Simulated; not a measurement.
Base molecule (SMILES): [O]=[Y][Cl]. Each molecule is optimised on its own at B3LYP-D3(BJ)/def2-TZVP. Correlated levels leave the core frozen unless marked. Open shells are spin-unrestricted. No spin-orbit coupling. Frozen are the shells of the preceding noble gas and the d and f shells that filled before the atom's block. Past Kr the def2 sets carry scalar-relativistic core potentials. CBS(X,Y): correlation extrapolated as X^-3; Hartree-Fock from the larger set. [CCSD(T)-MP2]/basis is that difference in the basis named. Vertical energies are electronic, to the SCF solution reached for that spin.

Levels, all with the program: PBE/def2-TZVPD, and a column headed coupled cluster (CCSD(T) or an MP2 limit with a CCSD(T) correction), which has limits of its own: vertical ionisation energy to the doublet at RI-MP2/CBS(def2-TZVPPD,def2-QZVPPD)+[CCSD(T)-MP2]/def2-TZVPPD; vertical triplet energy at RI-MP2/CBS(def2-TZVPPD,def2-QZVPPD)+[CCSD(T)-MP2]/def2-TZVPPD.

```
property of the base                            coupled cluster   PBE
----------------------------------------------  ---------------  ----
vertical ionisation energy to the doublet (eV)             9.35  9.08
vertical triplet energy (eV)                               3.16  2.88
```

Task: What happens with Cl replaced by Br, giving [O]=[Y][Br]? Give the coupled-cluster values, and the shifts at both levels.

Result: vertical ionisation energy to the doublet 9.38 eV (+0.03; PBE -0.18); vertical triplet energy 3.23 eV (+0.07; PBE -0.06).

Task: What happens with Cl replaced by F, giving [O]=[Y][F]? Give the coupled-cluster values, and the shifts at both levels.

Result: vertical ionisation energy to the doublet 8.99 eV (-0.36; PBE +0.06); vertical triplet energy 2.88 eV (-0.28; PBE -0.08).
